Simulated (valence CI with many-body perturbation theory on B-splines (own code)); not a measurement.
## Cm XIV: electric-dipole lines

Method: configuration interaction combined with many-body perturbation theory (CI+MBPT): five valence electrons over a frozen Dirac-Fock core [Xe] 4f14 5d10, a basis of 7 s, 7 p, 7 d, 7 f, 4 g, 2 h functions for each j, with the one-electron correlation potential Σ1 (screened to all orders), the two-electron term Σ2, the three-electron term Σ3, Breit, model QED; selected single and double excitations, second order for the rest, scaled by the run's own slope (own B-spline code, finite nucleus).

No measured levels were compared; by estimate terms of the open shell hold to a few per cent of their energy, and close levels can change places; configurations with another count of f electrons can be misplaced by thousands of cm⁻¹. Among the levels kept, up to 1600 cm⁻¹ of a level comes from second order outside the variational space, and about a tenth of that is noise between levels of different J, which matters for small intervals.

Lines 151 to 200 of 484 in falling wavelength, among levels below 385840 cm⁻¹, chosen from the strongest by gf and those to the six lowest levels. Wavelengths and rates use the calculated energies, so an error of 2000 cm⁻¹ moves a line at 514.7 Å by 1 % and its rate by three times that or more. Electric multipoles are in the length gauge, E1 and E2 with the static RPA response of the core. Weak lines are less certain than strong ones. Lines between different terms over intervals too small for the method are left out, as are lines whose strength nearly cancels. Where a level lies close to another of its J and parity, the split of strength between their lines is uncertain. The highest levels of a list are the least certain.

Levels are named by their leading jj configuration (3d3/2^4 stands for four electrons in 3d with j = 3/2), which in mixed levels can hold well under half, so a name can repeat and another be missing. Letters in brackets count levels of one name in rising energy.

| λ vac (Å) | Upper | Lower | A (s⁻¹) | log gf | Branch % |
| --- | --- | --- | --- | --- | --- |
| 514.7 | (5f5/2^2 6s 6p1/2^2) J=5/2 | (5f5/2 5f7/2 6s^2 6p1/2) J=7/2 [a] | 2.82e+08 | -1.17 | 10.3 |
| 514.6 | (5f5/2^3 6s 6p1/2) J=11/2 | (5f5/2 6s^2 6p1/2 6p3/2) J=9/2 | 1.13e+08 | -1.27 | 8.4 |
| 514.5 | (5f7/2 6s 6p1/2^2 6p3/2) J=7/2 | (5f7/2 6s^2 6p1/2 6p3/2) J=9/2 [b] | 1.21e+08 | -1.42 | 5.4 |
| 514.3 | (5f5/2 5f7/2 6s 6p1/2^2) J=5/2 [a] | (5f5/2 5f7/2 6s^2 6p1/2) J=5/2 [b] | 2.63e+08 | -1.20 | 8.3 |
| 514.3 | (5f5/2 5f7/2 6s 6p1/2^2) J=9/2 [b] | (5f7/2^2 6s^2 6p1/2) J=7/2 | 1.62e+08 | -1.19 | 4.2 |
| 514.3 | (5f5/2 5f7/2 6s 6p1/2^2) J=9/2 [a] | (5f7/2^2 6s^2 6p1/2) J=11/2 | 4.06e+07 | -1.79 | 1.4 |
| 514.2 | (5f5/2^2 5f7/2 6s 6p1/2) J=7/2 [d] | (5f5/2^2 5f7/2 6s^2) J=5/2 [a] | 2.02e+08 | -1.19 | 9.0 |
| 514.2 | (5f5/2^2 5f7/2 6s 6p1/2) J=5/2 [b] | (5f7/2 6s^2 6p1/2 6p3/2) J=7/2 [b] | 1.13e+08 | -1.57 | 1.0 |
| 514.1 | (5f5/2^2 5f7/2 6s 6p1/2) J=1/2 [b] | (5f5/2^3 6s^2) J=3/2 | 4.91e+08 | -1.41 | 41.4 |
| 513.9 | (5f5/2^2 5f7/2 6s 6p1/2) J=13/2 [c] | (5f5/2 5f7/2^2 6s^2) J=13/2 [a] | 2.67e+08 | -0.83 | 47.0 |
| 513.9 | (5f5/2 5f7/2 6s 6p1/2^2) J=9/2 [a] | (5f5/2 5f7/2 6s^2 6p1/2) J=7/2 [b] | 7.46e+08 | -0.53 | 25.9 |
| 513.9 | (5f5/2 5f7/2^2 6s 6p1/2) J=7/2 | (5f5/2^2 5f7/2 6s^2) J=9/2 | 2.21e+08 | -1.16 | 6.6 |
| 513.7 | (5f5/2^2 5f7/2 6s 6p1/2) J=5/2 [c] | (5f5/2^3 6s^2) J=3/2 | 7.84e+07 | -1.73 | 2.3 |
| 513.4 | (5f5/2^2 5f7/2 6s 6p1/2) J=5/2 [d] | (5f5/2^2 5f7/2 6s^2) J=3/2 [a] | 5.14e+08 | -0.91 | 33.1 |
| 512.7 | (5f5/2^2 5f7/2 6s 6p1/2) J=9/2 [d] | (5f5/2^2 5f7/2 6s^2) J=9/2 | 6.97e+08 | -0.56 | 36.9 |
| 512.4 | (5f5/2 5f7/2 6s 6p1/2^2) J=11/2 [a] | (5f5/2 5f7/2 6s^2 6p1/2) J=9/2 [b] | 5.02e+08 | -0.63 | 18.5 |
| 512.2 | (5f5/2 5f7/2 6s 6p1/2^2) J=7/2 [b] | (5f7/2^2 6s^2 6p1/2) J=7/2 | 7.48e+07 | -1.63 | 2.2 |
| 511.8 | (5f5/2 6s 6p1/2^2 6p3/2) J=9/2 | (5f5/2 6s^2 6p1/2 6p3/2) J=9/2 | 1.52e+08 | -1.22 | 9.9 |
| 511.4 | (5f5/2^2 5f7/2 6s 6p1/2) J=9/2 [a] | (5f5/2^3 6s^2) J=9/2 | 4.57e+08 | -0.75 | 31.6 |
| 511.1 | (5f5/2 6s 6p1/2^2 6p3/2) J=9/2 | (5f5/2 6s^2 6p1/2 6p3/2) J=7/2 [b] | 4.98e+08 | -0.71 | 32.4 |
| 510.3 | (5f5/2^2 5f7/2 6s 6p1/2) J=11/2 [c] | (5f5/2 5f7/2^2 6s^2) J=13/2 [a] | 4.15e+07 | -1.71 | 2.3 |
| 509.2 | (5f5/2 5f7/2^2 6s 6p1/2) J=15/2 [b] | (5f5/2 5f7/2^2 6s^2) J=13/2 [a] | 6.48e+08 | -0.39 | 56.8 |
| 508.7 | (5f5/2 5f7/2^2 6s 6p1/2) J=11/2 | (5f7/2 6s^2 6p1/2 6p3/2) J=9/2 [b] | 4.54e+07 | -1.67 | 4.5 |
| 508.3 | (5f5/2 5f7/2 6s 6p1/2^2) J=5/2 [b] | (5f5/2 5f7/2 6s^2 6p1/2) J=3/2 [b] | 5.98e+07 | -1.86 | 1.6 |
| 507.5 | (5f5/2 6s 6p1/2^2 6p3/2) J=5/2 | (5f5/2 6s^2 6p1/2 6p3/2) J=3/2 [a] | 2.25e+08 | -1.28 | 9.0 |
| 506.1 | (5f5/2^2 5f7/2 6s 6p1/2) J=5/2 [e] | (5f5/2^3 6s^2) J=5/2 | 5.95e+07 | -1.86 | 1.8 |
| 506.0 | (5f5/2 5f7/2 6s 6p1/2^2) J=5/2 [a] | (5f5/2 5f7/2 6s^2 6p1/2) J=3/2 [a] | 4.87e+08 | -0.95 | 15.3 |
| 506.0 | (5f7/2 6s 6p1/2^2 6p3/2) J=11/2 | (5f5/2^2 5f7/2 6s^2) J=11/2 [a] | 3.31e+08 | -0.82 | 21.7 |
| 505.6 | (5f5/2^2 5f7/2 6s 6p1/2) J=13/2 [b] | (5f5/2^2 5f7/2 6s^2) J=11/2 [a] | 6.08e+08 | -0.49 | 47.8 |
| 505.6 | (5f5/2^2 6s 6p1/2^2) J=9/2 | (5f5/2^2 6s^2 6p1/2) J=7/2 | 1.12e+09 | -0.37 | 40.9 |
| 505.5 | (5f5/2^3 6s 6p1/2) J=11/2 | (5f5/2^3 6s^2) J=9/2 | 5.49e+08 | -0.60 | 40.9 |
| 504.7 | (5f5/2^2 6s 6p1/2^2) J=3/2 | (5f5/2^2 6s^2 6p1/2) J=3/2 | 3.49e+08 | -1.27 | 13.2 |
| 504.5 | (5f5/2 5f7/2 6s 6p1/2^2) J=7/2 [a] | (5f5/2 5f7/2 6s^2 6p1/2) J=9/2 [b] | 3.79e+08 | -0.94 | 13.9 |
| 504.4 | (5f5/2 5f7/2^2 6s 6p1/2) J=7/2 | (5f7/2 6s^2 6p1/2 6p3/2) J=7/2 [b] | 6.97e+07 | -1.67 | 2.1 |
| 504.3 | (5f7/2 6s 6p1/2^2 6p3/2) J=9/2 | (5f7/2 6s^2 6p1/2 6p3/2) J=9/2 [b] | 5.07e+08 | -0.71 | 19.0 |
| 504.1 | (5f5/2 5f7/2 6s 6p1/2^2) J=11/2 [b] | (5f7/2^2 6s^2 6p1/2) J=13/2 | 2.02e+08 | -1.03 | 5.7 |
| 503.9 | (5f5/2^2 6s 6p1/2^2) J=1/2 | (5f5/2 5f7/2 6s^2 6p1/2) J=3/2 [a] | 2.02e+08 | -1.81 | 7.4 |
| 503.3 | (5f5/2^2 5f7/2 6s 6p1/2) J=7/2 [d] | (5f5/2^2 5f7/2 6s^2) J=9/2 | 3.12e+08 | -1.02 | 13.9 |
| 503.1 | (5f7/2 6s 6p1/2^2 6p3/2) J=11/2 | (5f7/2 6s^2 6p1/2 6p3/2) J=9/2 [a] | 6.08e+08 | -0.56 | 39.8 |
| 502.9 | (5f5/2 6s 6p1/2^2 6p3/2) J=9/2 | (5f5/2^3 6s^2) J=9/2 | 4.67e+08 | -0.75 | 30.3 |
| 502.3 | (5f5/2 5f7/2 6s 6p1/2^2) J=11/2 [b] | (5f5/2 5f7/2 6s^2 6p1/2) J=11/2 [b] | 5.31e+08 | -0.62 | 15.0 |
| 501.5 | (5f5/2 5f7/2 6s 6p1/2^2) J=9/2 [a] | (5f5/2 5f7/2 6s^2 6p1/2) J=9/2 [b] | 2.00e+08 | -1.12 | 6.9 |
| 501.0 | (5f5/2^2 5f7/2 6s 6p1/2) J=7/2 [c] | (5f7/2 6s^2 6p1/2 6p3/2) J=7/2 [a] | 1.96e+08 | -1.23 | 8.4 |
| 500.8 | (5f5/2^2 5f7/2 6s 6p1/2) J=11/2 [b] | (5f5/2^2 5f7/2 6s^2) J=11/2 [a] | 7.68e+08 | -0.46 | 41.5 |
| 500.4 | (5f5/2 5f7/2 6s 6p1/2^2) J=3/2 [a] | (5f5/2 5f7/2 6s^2 6p1/2) J=5/2 [b] | 9.36e+08 | -0.85 | 35.3 |
| 500.4 | (5f5/2^2 5f7/2 6s 6p1/2) J=15/2 | (5f5/2 5f7/2^2 6s^2) J=13/2 [a] | 8.05e+07 | -1.32 | 18.0 |
| 500.1 | (5f5/2^2 5f7/2 6s 6p1/2) J=5/2 [b] | (5f7/2 6s^2 6p1/2 6p3/2) J=7/2 [a] | 6.87e+07 | -1.81 | 0.6 |
| 500.1 | (5f5/2 5f7/2^2 6s 6p1/2) J=11/2 | (5f7/2 6s^2 6p1/2 6p3/2) J=11/2 | 2.02e+08 | -1.04 | 19.8 |
| 499.9 | (5f5/2^2 6s 6p1/2^2) J=1/2 | (5f5/2^2 6s^2 6p1/2) J=1/2 | 2.15e+09 | -0.79 | 78.6 |
| 499.7 | (5f5/2^2 5f7/2 6s 6p1/2) J=9/2 [e] | (5f5/2^2 5f7/2 6s^2) J=9/2 | 1.04e+08 | -1.41 | 5.0 |

Timing: the calculation behind this took 20 min on one thread of Intel Xeon at 2.3 GHz. The host was shared with other jobs, which can slow a run.
